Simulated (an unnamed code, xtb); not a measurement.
# C3H5BeF: which of two isomers lies lower

Structure a: `[F][Be][CH]1CC1`, a singlet. Structure b: `C/C=[CH]/[Be][F]`, a singlet. Both are isolated molecules in the gas phase, relaxed with r2SCAN-D4/def2-SVP.

a (Å):

| atom | x (Å) | y (Å) | z (Å) |
| --- | --- | --- | --- |
| C | -1.3577 | 0.0441 | 0.0824 |
| C | -0.4892 | -0.9173 | -0.7260 |
| C | -1.9568 | -1.1652 | -0.6324 |
| Be | -1.6513 | 1.5998 | -0.4007 |
| F | -1.8985 | 2.9075 | -0.8099 |
| H | -1.2611 | -0.1180 | 1.1666 |
| H | -0.0768 | -0.5807 | -1.6836 |
| H | 0.1806 | -1.5817 | -0.1705 |
| H | -2.5716 | -1.0020 | -1.5244 |
| H | -2.2983 | -2.0003 | -0.0124 |

b (Å):

```yaml
atoms:
  - { symbol: C, position_ang: [-2.3742, -1.7343, -0.7529] }
  - { symbol: C, position_ang: [-1.7002, -0.6209, -0.3846] }
  - { symbol: C, position_ang: [-2.2755, 0.5769, 0.2997] }
  - { symbol: Be, position_ang: [-1.6792, -3.0337, -1.5106] }
  - { symbol: F, position_ang: [-1.0856, -4.1202, -2.1468] }
  - { symbol: H, position_ang: [-3.4506, -1.7151, -0.5055] }
  - { symbol: H, position_ang: [-0.6194, -0.5502, -0.5912] }
  - { symbol: H, position_ang: [-2.1186, 1.4889, -0.3029] }
  - { symbol: H, position_ang: [-3.3541, 0.4610, 0.4850] }
  - { symbol: H, position_ang: [-1.7711, 0.7602, 1.2648] }
```

Runs give these differences E(b) − E(a): GFN2-xTB +1.4 kcal/mol; HF/STO-3G 0.0 kcal/mol (at GFN2-xTB geometries); r2SCAN-D4/def2-SVP//GFN2-xTB −6.8 kcal/mol.

Question: Estimate E(b) − E(a) at the level CCSD(T)/def2-SVP + ΔMP2/def2-TZVPP.

Answer: Calculated at CCSD(T)/def2-SVP + ΔMP2/def2-TZVPP: E(b) − E(a) = −9.4 kcal/mol, so structure b lies lower.

The same difference at several levels:

```
                             level            geometry  E(b) − E(a) (kcal/mol)  departure from the last row (kcal/mol)  job, with rough time for the two
                          GFN2-xTB            GFN2-xTB                      +1.4                                   +10.8                      optimisation
                         HF/STO-3G            GFN2-xTB                       0.0                                    +9.5              single point, 0.36 s
      r2SCAN-D4/def2-SVP//GFN2-xTB            GFN2-xTB                      −6.8                                    +2.6               single point, 3.7 s
                r2SCAN-D4/def2-SVP  r2SCAN-D4/def2-SVP                      −6.7                                    +2.7                optimisation, 30 s
                       HF/def2-SVP  r2SCAN-D4/def2-SVP                     −10.7                                    −1.3           part of the CCSD(T) run
                      MP2/def2-SVP  r2SCAN-D4/def2-SVP                      −5.8                                    +3.7           part of the CCSD(T) run
                  CCSD(T)/def2-SVP  r2SCAN-D4/def2-SVP                      −8.5                                    +0.9                      single point
CCSD(T)/def2-SVP + ΔMP2/def2-TZVPP  r2SCAN-D4/def2-SVP                      −9.4                                                        single point, 21 s
```

As drawn, b has 1 C=C in place of 2 C–C. Structure a has a 3-membered ring, b no ring.

GFN2-xTB puts the two in the other order. HF/STO-3G finds them nearly level. The largest departure from CCSD(T)/def2-SVP + ΔMP2/def2-TZVPP is that of GFN2-xTB, 10.8 kcal/mol. The last row adds to CCSD(T) the change of the MP2 difference between the two basis sets, here −0.9 kcal/mol.

With harmonic frequencies from r2SCAN-D4/def2-SVP (ideal gas, rigid rotor, one conformer each, 298.15 K, 1 atm): the zero-point term adds −0.8 kcal/mol; ΔH is −9.8 and ΔG −10.6 kcal/mol.

The correlated steps freeze 4 core orbitals; the last core shell of Be is correlated, in a basis made for valence electrons. Run with the unnamed code, xtb 6.7.1; the last row on 2 threads of Arm Neoverse V1 on a shared host.
